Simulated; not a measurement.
Values are calculated unless marked as measured or tabulated.
The iridium ion Ir+, configuration [Xe] 4f14 5d8 (not the ground configuration). Level of theory: Dirac Kohn-Sham, LDA (Slater exchange, VWN5 correlation), spin-unpolarised, spherical densities, finite nucleus; open shells fill j = l - 1/2 first; Fermi nuclear charge, rms radius 5.4032 fm (a radial shooting solver on a logarithmic mesh with Libxc functionals).

Normalised radial functions P(r) = r R(r) (large component), r in bohr:

| r | 5s1/2 | 5p3/2 | 6s1/2 |
|---|---|---|---|
| 0.003594 | 0.1701 | 0.0133 | 0.0546 |
| 0.004217 | 0.1825 | 0.0176 | 0.0586 |
| 0.00491 | 0.1929 | 0.0229 | 0.0619 |
| 0.005715 | 0.2010 | 0.0297 | 0.0645 |
| 0.006707 | 0.2058 | 0.0389 | 0.0661 |
| 0.007808 | 0.2057 | 0.0498 | 0.0660 |
| 0.00909 | 0.1994 | 0.0633 | 0.0640 |
| 0.01067 | 0.1844 | 0.0808 | 0.0591 |
| 0.01242 | 0.1604 | 0.1007 | 0.0515 |
| 0.01457 | 0.1236 | 0.1253 | 0.0396 |
| 0.01697 | 0.0767 | 0.1519 | 0.0246 |
| 0.01975 | 0.0183 | 0.1809 | 0.0058 |
| 0.02318 | -0.0537 | 0.2122 | -0.0173 |
| 0.02698 | -0.1282 | 0.2403 | -0.0412 |
| 0.03166 | -0.2059 | 0.2637 | -0.0661 |
| 0.03686 | -0.2694 | 0.2752 | -0.0865 |
| 0.04291 | -0.3112 | 0.2700 | -0.0999 |
| 0.05036 | -0.3178 | 0.2398 | -0.1019 |
| 0.05863 | -0.2768 | 0.1823 | -0.0886 |
| 0.06825 | -0.1838 | 0.0947 | -0.0586 |
| 0.08009 | -0.0342 | -0.0257 | -0.0104 |
| 0.09324 | 0.1385 | -0.1548 | 0.0451 |
| 0.1094 | 0.3154 | -0.2827 | 0.1017 |
| 0.1274 | 0.4324 | -0.3674 | 0.1388 |
| 0.1483 | 0.4536 | -0.3855 | 0.1446 |
| 0.174 | 0.3404 | -0.3086 | 0.1069 |
| 0.2026 | 0.1087 | -0.1416 | 0.0311 |
| 0.2358 | -0.1948 | 0.0910 | -0.0668 |
| 0.2768 | -0.4952 | 0.3465 | -0.1617 |
| 0.3222 | -0.6565 | 0.5242 | -0.2087 |
| 0.3781 | -0.6104 | 0.5693 | -0.1851 |
| 0.4402 | -0.3457 | 0.4421 | -0.0899 |
| 0.5124 | 0.0762 | 0.1632 | 0.0532 |
| 0.6014 | 0.5691 | -0.2289 | 0.2083 |
| 0.7001 | 0.9568 | -0.6056 | 0.3094 |
| 0.8215 | 1.1806 | -0.9134 | 0.3251 |
| 0.9564 | 1.1892 | -1.0636 | 0.2399 |
| 1.113 | 1.0338 | -1.0624 | 0.0718 |
| 1.307 | 0.7738 | -0.9282 | -0.1554 |
| 1.521 | 0.5158 | -0.7287 | -0.3725 |
| 1.771 | 0.3022 | -0.5144 | -0.5498 |
| 2.078 | 0.1486 | -0.3173 | -0.6639 |
| 2.419 | 0.0650 | -0.1783 | -0.6919 |
| 2.839 | 0.0227 | -0.0848 | -0.6424 |
| 3.305 | 0.0069 | -0.0362 | -0.5395 |
| 3.848 | 0.0017 | -0.0131 | -0.4087 |
| 4.515 | 0.0003 | -0.0037 | -0.2709 |
| 5.256 | 0.0000 | -0.0009 | -0.1620 |
| 6.119 | 0.0000 | -0.0002 | -0.0847 |
| 7.181 | 0.0000 | 0.0000 | -0.0364 |
| 8.36 | 0.0000 | 0.0000 | -0.0137 |
| 9.81 | 0.0000 | 0.0000 | -0.0040 |
| 11.42 | 0.0000 | 0.0000 | -0.0010 |

5s1/2: eigenvalue -103.32 eV, 4 radial nodes at r = 0.0206, 0.0826, 0.214, 0.500 bohr, <r> = 0.980 bohr, 90 % of the charge inside 1.41 bohr. 5p3/2: eigenvalue -56.734 eV, 3 radial nodes at r = 0.0776, 0.223, 0.549 bohr, <r> = 1.17 bohr, 90 % of the charge inside 1.71 bohr. 6s1/2 (empty): eigenvalue -12.848 eV, 5 radial nodes at r = 0.0206, 0.0825, 0.213, 0.486, 1.17 bohr, <r> = 2.76 bohr, 90 % of the charge inside 4.04 bohr.

The calculation behind this needed 0.19 s on one thread (processor not recorded).
